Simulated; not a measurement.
The astatine ion At2+ inside a hard spherical wall (all orbitals vanish at R), configuration held at [Hg] 6p3 and not refilled when levels cross. All-electron calculation, scalar-relativistic Kohn-Sham, r2SCAN, spin-polarised, spherical densities, finite nucleus; open shells are filled with parallel spins first (spin-orbit coupling, left out, can overturn this in heavy ions); meta-GGA in the generalised Kohn-Sham scheme; Fermi nuclear charge, rms radius 5.5391 fm. Program: a radial shooting solver on a logarithmic mesh with Libxc functionals. Eigenvalues in eV for spin up, with the zero of energy where the potential of the charges vanishes at infinity; a dash marks a level that is unbound or too diffuse for the functional's potential to be trusted. A positive occupied level is held by the wall or, in an anion where self-interaction has pushed it up, behind a barrier. The pressure on the wall is -dE/dV.

R (bohr),E (hartree),kinetic (hartree),e(5p),e(5d),e(6s),e(6p),"e(7s, empty)","e(6d, empty)",pressure (GPa)
free,-22861.6667,26101.781,-138.67,-59.704,-38.924,-24.522,-10.231,-9.858,0
20,-22861.6667,26101.781,-138.67,-59.704,-38.924,-24.522,-10.231,-9.858,< 0.0001
12,-22861.6667,26101.781,-138.67,-59.704,-38.924,-24.522,-10.229,-9.857,< 0.0001
8,-22861.6667,26101.782,-138.66,-59.702,-38.922,-24.520,-9.965,-9.776,0.00320
5,-22861.6390,26102.043,-138.05,-59.113,-38.478,-23.926,-3.861,-7.265,5.34
4,-22861.4580,26103.280,-135.91,-57.119,-36.800,-21.380,9.477,-1.127,61.0
3,-22860.0983,26110.335,-128.13,-49.958,-28.260,-8.502,56.398,22.213,856
2,-22846.1890,26168.408,-94.034,-14.979,36.129,76.796,272.92,139.23,23400
1.5,-22798.5277,26337.358,-26.991,64.942,213.58,285.80,697.68,380.02,202000

Cost: 9 timed runs behind this took 0.23 to 0.26 s of wall time each (median 0.25 s), on one thread (processor not recorded).
